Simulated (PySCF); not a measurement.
Job file and geometry (Å, from GFN2-xTB) of an NMR shielding run on SMILES [CH3][GeH2]/[C](F)=C1/C=CC1, C₆H₉FGe, GIAO PBE0/pcSseg-1 NMR shielding, non-relativistic, gas phase (PySCF); density fitting, a coarse starting grid and PySCF grid level 2 are the driver's defaults:

```
$ OMP_NUM_THREADS=1 python probes_run.py task.json out

{"job": {"kind": "nmr", "xc": "PBE0", "basis": "pcSseg-1"}, "charge": 0, "multiplicity": 1}
C      3.105215    -0.098234     0.167289
Ge     1.533640    -0.289440    -0.997582
C      0.072193     0.800651    -0.293607
F      0.434432     2.117367    -0.212751
C     -1.137630     0.443622     0.108532
C     -2.338207     1.061358     0.662427
C     -2.994841    -0.106654     0.722064
C     -1.843799    -0.905862     0.156981
H      3.965305    -0.618795    -0.245169
H      2.899238    -0.502177     1.155550
H      3.361269     0.953101     0.276564
H      1.841160     0.197812    -2.385417
H      1.058666    -1.710460    -1.099305
H     -2.573892     2.078187     0.914636
H     -3.974450    -0.405709     1.043274
H     -2.019305    -1.367015    -0.814554
H     -1.395991    -1.635721     0.831158
```

Task: Write the output of this run.

Result: 
```
coarse grid: 66048 points
cycle   1  E = -2409.8222034567  dE =  4.009e-01  |g| = 9.833e-01  |ddm| = 3.946e+00
cycle   2  E = -2409.7628327753  dE =  5.937e-02  |g| = 1.099e+00  |ddm| = 1.224e+00
cycle   3  E = -2409.9122198445  dE = -1.494e-01  |g| = 1.643e-01  |ddm| = 8.047e-01
cycle   4  E = -2409.9167715188  dE = -4.552e-03  |g| = 8.118e-02  |ddm| = 1.990e-01
cycle   5  E = -2409.9181613245  dE = -1.390e-03  |g| = 1.768e-02  |ddm| = 7.809e-02
cycle   6  E = -2409.9182247562  dE = -6.343e-05  |g| = 6.134e-03  |ddm| = 2.101e-02
cycle   7  E = -2409.9182328404  dE = -8.084e-06  |g| = 8.733e-04  |ddm| = 6.278e-03
final grid: 140240 points
cycle   8  E = -2409.9182227978  dE =  5.825e-08  |g| = 1.104e-03  |ddm| = 2.987e-03
cycle   9  E = -2409.9182224224  dE =  3.754e-07  |g| = 1.663e-03  |ddm| = 2.580e-03
cycle  10  E = -2409.9182230857  dE = -6.633e-07  |g| = 2.169e-04  |ddm| = 1.632e-03
cycle  11  E = -2409.9182230974  dE = -1.175e-08  |g| = 3.734e-05  |ddm| = 2.300e-04
cycle  12  E = -2409.9182230977  dE = -2.888e-10  |g| = 1.215e-05  |ddm| = 4.718e-05
converged SCF energy = -2409.9182230977

GIAO shielding tensors (ppm)
atom      isotropic    diamagn.    paramagn.     s11        s22        s33       span
  0 C      193.465     250.515     -57.050    187.053    195.739    197.603     10.550
  1 Ge    1513.698    2756.282   -1242.584   1434.133   1506.339   1600.620    166.487
  2 C       26.441     252.251    -225.810    -33.720     49.267     63.776     97.496
  3 F      295.348     479.437    -184.089    175.161    298.262    412.621    237.460
  4 C       50.470     253.341    -202.872    -56.942     69.857    138.494    195.436
  5 C       44.364     247.682    -203.318    -58.910     41.319    150.682    209.592
  6 C       39.601     262.614    -223.013    -69.676     31.207    157.272    226.948
  7 C      149.048     246.660     -97.613    141.166    145.756    160.221     19.055
  8 H       31.432      27.468       3.964     26.092     27.812     40.392     14.300
  9 H       31.306      30.956       0.351     26.083     28.618     39.219     13.136
 10 H       30.941      29.575       1.365     25.419     28.791     38.612     13.192
 11 H       27.471      29.406      -1.935     20.863     22.367     39.183     18.321
 12 H       27.607      30.591      -2.984     20.584     23.798     38.439     17.855
 13 H       24.897      32.005      -7.108     23.623     25.076     25.994      2.371
 14 H       25.053      31.358      -6.304     24.426     24.965     25.769      1.343
 15 H       28.646      29.866      -1.219     25.246     28.200     32.493      7.247
 16 H       28.644      30.507      -1.863     25.165     28.453     32.312      7.147
```

Relativistic effects, spin–orbit coupling among them, are left out; they matter for Ge and for the light atoms bonded to it.

Size and cost of the density-fitted run: 205 basis functions, 41 s wall time on 1 thread of an Arm Neoverse V1, shared host; peak memory 1 GiB.
